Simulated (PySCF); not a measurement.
Stepwise substitution at one centre (In CH3-SH). Gas-phase values, no solvent. One relaxed conformer stands for each flexible species; it need not be the lowest. Strings in code marks are SMILES.

The LUMO from two functionals at the same geometries (PBE0-D4/def2-TZVP), both in PySCF: PBE-D3(BJ)/def2-TZVP and PBE0-D4/def2-TZVP. 

```tsv
species	PBE-D3(BJ)/def2-TZVP (eV)
0 of 3 CH3 replaced by SH	-1.58
1 of 3 CH3 replaced by SH	-1.65
2 of 3 CH3 replaced by SH	-1.80
```

Task: What does PBE0-D4/def2-TZVP give for each?

Result: 
- 0 of 3 CH3 replaced by SH: -0.85
- 1 of 3 CH3 replaced by SH: -0.94
- 2 of 3 CH3 replaced by SH: -1.03
Over these rows, drawn at random from the members with no instability flagged (it was tested for open shells, ions and some series alone), PBE minus PBE0-D4: mean -0.74 eV, from -0.77 eV to -0.71 eV.
